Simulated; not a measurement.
All-electron atom: the neptunium ion Np+ in [Rn] 5f4 6d1 7s1.

All-electron calculation, Dirac Kohn-Sham, LDA (Slater exchange, Perdew-Wang correlation), spin-unpolarised, spherical densities, finite nucleus; open shells fill j = l - 1/2 first; Fermi nuclear charge, rms radius 5.7436 fm. Program: a radial shooting solver on a logarithmic mesh with Libxc functionals.

Energy parts (hartree):
| part | energy |
|---|---|
| total | -28845.4849 |
| kinetic | 35467.0691 |
| electron-nucleus | -74566.1604 |
| Hartree | 10727.0778 |
| exchange-correlation | -473.4714 |

Orbitals (lengths in bohr, moments of r in powers of bohr):
1s1/2: occ. 2; eigenvalue (hartree) -4360.454; <r> 0.01345; small-component weight 1.30e-01
2s1/2: occ. 2; eigenvalue (hartree) -818.0477; <r> 0.05565; small-component weight 3.08e-02
2p1/2: occ. 2; eigenvalue (hartree) -790.2285; <r> 0.04496; small-component weight 3.10e-02
2p3/2: occ. 4; eigenvalue (hartree) -641.9663; <r> 0.05532; small-component weight 2.61e-02
3s1/2: occ. 2; eigenvalue (hartree) -207.4117; <r> 0.1449; small-component weight 1.06e-02
3p1/2: occ. 2; eigenvalue (hartree) -194.5185; <r> 0.1360; small-component weight 1.06e-02
3p3/2: occ. 4; eigenvalue (hartree) -160.2676; <r> 0.1546; small-component weight 9.12e-03
3d3/2: occ. 4; eigenvalue (hartree) -139.5048; <r> 0.1332; small-component weight 9.02e-03
3d5/2: occ. 6; eigenvalue (hartree) -132.5888; <r> 0.1387; small-component weight 8.66e-03
4s1/2: occ. 2; eigenvalue (hartree) -53.33491; <r> 0.3148; small-component weight 3.86e-03
4p1/2: occ. 2; eigenvalue (hartree) -47.46699; <r> 0.3127; small-component weight 3.77e-03
4p3/2: occ. 4; eigenvalue (hartree) -38.47873; <r> 0.3496; small-component weight 3.20e-03
4d3/2: occ. 4; eigenvalue (hartree) -29.04084; <r> 0.3458; small-component weight 3.00e-03
4d5/2: occ. 6; eigenvalue (hartree) -27.39210; <r> 0.3568; small-component weight 2.86e-03
4f5/2: occ. 6; eigenvalue (hartree) -14.96962; <r> 0.3449; small-component weight 2.52e-03
4f7/2: occ. 8; eigenvalue (hartree) -14.53583; <r> 0.3503; small-component weight 2.47e-03
5s1/2: occ. 2; eigenvalue (hartree) -12.10987; <r> 0.6535; small-component weight 1.26e-03
5p1/2: occ. 2; eigenvalue (hartree) -9.80013; <r> 0.6785; small-component weight 1.17e-03
5p3/2: occ. 4; eigenvalue (hartree) -7.63069; <r> 0.7583; small-component weight 9.70e-04
5d3/2: occ. 4; eigenvalue (hartree) -4.22889; <r> 0.8469; small-component weight 7.74e-04
5d5/2: occ. 6; eigenvalue (hartree) -3.90648; <r> 0.8752; small-component weight 7.30e-04
5f5/2: occ. 4; eigenvalue (hartree) -0.39186; <r> 1.390; small-component weight 3.26e-04
5f7/2: occ. 0; eigenvalue (hartree) -0.35651; <r> 1.436; small-component weight 3.09e-04
6s1/2: occ. 2; eigenvalue (hartree) -2.04649; <r> 1.441; small-component weight 3.07e-04
6p1/2: occ. 2; eigenvalue (hartree) -1.37347; <r> 1.610; small-component weight 2.45e-04
6p3/2: occ. 4; eigenvalue (hartree) -1.01918; <r> 1.854; small-component weight 1.85e-04
6d3/2: occ. 1; eigenvalue (hartree) -0.30793; <r> 2.849; small-component weight 7.49e-05
6d5/2: occ. 0; eigenvalue (hartree) -0.28552; <r> 2.995; small-component weight 6.71e-05
7s1/2: occ. 1; eigenvalue (hartree) -0.35389; <r> 3.689; small-component weight 4.60e-05

The highest occupied level is 6d3/2 at -8.379 eV. The configuration is held as typed, so some empty levels lie below it. For comparison, the ionisation energy in NIST's Atomic Spectra Database is 11.5 eV (semi-empirical). In exact Kohn-Sham theory the highest level is minus the ionisation energy, but local and semilocal functionals leave it too shallow, through self-interaction and a potential that decays too fast; potentials with the right tail come closer.

Beside tabulated values, note that spin-unpolarised runs miss the spin-polarisation part of the exchange energy of open shells.

Timing: the run behind this needed 0.31 s of wall time on one thread (processor not recorded).
